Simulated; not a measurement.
Question: No2+, 100 electrons, occupied as [Rn] 5f13 6d1 (not the ground configuration). Method: scalar-relativistic Kohn-Sham, BLYP, spin-unpolarised, spherical densities, finite nucleus; Fermi nuclear charge, rms radius 5.9 fm (estimated from 0.836 A^(1/3) + 0.57 fm); computed with a radial shooting solver on a logarithmic mesh with Libxc functionals. Some entries of the table are withheld. Estimate them.

| orbital | occ. | eigenvalue (hartree) | <r^2> (bohr^2) |
|---|---|---|---|
| 1s | 2 | -5511.306 | 0.0001927 |
| 2s | 2 | -1074.410 | 0.002838 |
| 2p | 6 | -855.5185 | 0.002706 |
| 3s | 2 | -280.3565 | 0.01824 |
| 3p | 6 | (1) | 0.02051 |
| 3d | 10 | -177.4757 | 0.01727 |
| 4s | 2 | -75.96971 | 0.08242 |
| 4p | 6 | (2) | 0.09940 |
| 4d | 10 | -40.08416 | 0.1073 |
| 4f | 14 | -23.53559 | (3) |
| 5s | 2 | -18.12669 | 0.3324 |
| 5p | 6 | -11.88918 | 0.4324 |
| 5d | 10 | (4) | 0.5796 |
| 6s | 2 | -3.05222 | 1.596 |
| 6p | 6 | -1.61424 | 2.619 |
| 5f | 13 | -0.94549 | (5) |
| 6d | 1 | (6) | 7.313 |

Answer: 
(1) 3p eigenvalue (hartree): -220.9762
(2) 4p eigenvalue (hartree): -56.66136
(3) 4f <r^2> (bohr^2): 0.1005
(4) 5d eigenvalue (hartree): -6.15248
(5) 5f <r^2> (bohr^2): 1.256
(6) 6d eigenvalue (hartree): -0.53674

Run time: the run behind this needed 0.17 s (wall time) on one thread (processor not recorded).
